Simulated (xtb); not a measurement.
xtb input:

```bash
xtb mol.xyz --gfn 1 --sp --chrg -1 --uhf 0
```
mol.xyz:
```
5

Ge    -0.13787901    -0.70653447    -0.11847276
O      1.70995650    -0.50860189    -0.37761207
Cl    -0.66448713     1.62851734     0.29063880
H     -0.04865765    -0.97579602     1.49866258
H      2.07741535    -0.03108058     0.37250271
```

### Question
What final total energy does it print?

### Answer
-11.97950 Eh (GFN1-xTB).

It need not be the lowest isomer of its formula. Whether it binds its extra electron was not tested at this geometry.
